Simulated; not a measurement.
The numbers below are computed, except where a source is named.
All-electron atom: the actinium ion Ac65+ in [Ar] 3d6.

Level of theory: Dirac Kohn-Sham, BLYP, spin-unpolarised, spherical densities, finite nucleus; open shells fill j = l - 1/2 first; Fermi nuclear charge, rms radius 5.6697 fm (a radial shooting solver on a logarithmic mesh with Libxc functionals).

Energy parts (Ry):
part                        energy
total                  -43077.2295
kinetic                 53224.4978
electron-nucleus      -101380.5574
Hartree                  5632.8793
exchange-correlation     -554.0492

Orbitals (lengths in bohr, moments of r in powers of bohr; <r^-3> diverges for s and p1/2):
| orbital | occ. | eigenvalue (Ry) | <r^-3> | <r> | <1/r> | small-component weight |
|---|---|---|---|---|---|---|
| 1s1/2 | 2 | -8189.216 | - | 0.01433 | 115.6 | 1.18e-01 |
| 2s1/2 | 2 | -1780.818 | - | 0.05920 | 29.17 | 2.78e-02 |
| 2p1/2 | 2 | -1731.281 | - | 0.04810 | 29.11 | 2.79e-02 |
| 2p3/2 | 4 | -1490.170 | 31680 | 0.05778 | 22.04 | 2.40e-02 |
| 3s1/2 | 2 | -664.8556 | - | 0.1492 | 11.09 | 1.02e-02 |
| 3p1/2 | 2 | -644.0420 | - | 0.1397 | 11.00 | 1.02e-02 |
| 3p3/2 | 4 | -583.8694 | 8554 | 0.1553 | 9.114 | 9.09e-03 |
| 3d3/2 | 4 | -553.0964 | 1535 | 0.1331 | 8.982 | 8.88e-03 |
| 3d5/2 | 2 | -540.1885 | 1206 | 0.1377 | 8.589 | 8.61e-03 |

The highest occupied level is 3d5/2 at -7349.6 eV. Summed over all electrons, <r^2> = 0.3658 bohr^2, which gives a Langevin (diamagnetic) susceptibility term of -0.29 x 10^-6 cm^3/mol.

Run time: the run behind this took 0.06 s on one thread (processor not recorded).
